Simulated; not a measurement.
The numbers below are computed, except where a source is named.
Ir19+, 58 electrons, occupied as [Kr] 4d10 4f11.5 5f0.5 (fractional occupations, a model configuration).

Level of theory: Dirac Kohn-Sham, AM05, spin-unpolarised, spherical densities, point nucleus; open shells are shared between the two j in proportion to 2j + 1 (a radial shooting solver on a logarithmic mesh with Libxc functionals).

Energy parts (hartree):
part                       energy
total                 -17705.7364
kinetic                20192.7463
electron-nucleus      -43443.4542
Hartree                 5866.5369
exchange-correlation    -321.5653

Orbitals (lengths in bohr, moments of r in powers of bohr; <r^-3> diverges for s and p1/2; r(max) is where P^2 peaks):
orbital,occ.,eigenvalue (hartree),r(max),<1/r>,<r^-3>
1s1/2,2,-2809.224,0.01082,92.20,-
2s1/2,2,-505.4259,0.06252,22.57,-
2p1/2,2,-484.9671,0.04621,22.52,-
2p3/2,4,-425.1931,0.05337,18.58,18740
3s1/2,2,-131.2816,0.1759,8.288,-
3p1/2,2,-122.1188,0.1644,8.203,-
3p3/2,4,-109.0100,0.1790,7.179,4317
3d3/2,4,-93.71077,0.1396,7.078,751.9
3d5/2,6,-90.87336,0.1436,6.841,630.1
4s1/2,2,-40.94280,0.3959,3.540,-
4p1/2,2,-37.05891,0.3942,3.436,-
4p3/2,4,-33.85061,0.4238,3.086,1063
4d3/2,4,-27.45963,0.4161,2.902,167.9
4d5/2,6,-26.84616,0.4251,2.822,138.2
4f5/2,4.92857,-18.63540,0.3781,2.521,30.21
4f7/2,6.57143,-18.49816,0.3821,2.492,28.92
5s1/2,0,-17.86537,0.8200,1.664,-
5p1/2,0,-16.36297,0.8469,1.590,-
5p3/2,0,-15.48095,0.8990,1.479,299.6
5f5/2,0.214286,-10.08420,1.102,1.160,8.136
5f7/2,0.285714,-10.04662,1.108,1.154,7.862

The highest occupied level is 5f7/2 at -273.38 eV. The configuration is held as typed, so some empty levels lie below it. The density falls to 0.001 e/bohr^3 at r = 1.99 bohr. Summed over all electrons, <r^2> = 8.754 bohr^2, which gives a Langevin (diamagnetic) susceptibility term of -6.93 x 10^-6 cm^3/mol.

Timing: the run behind this took 0.15 s of wall time on one thread (processor not recorded).
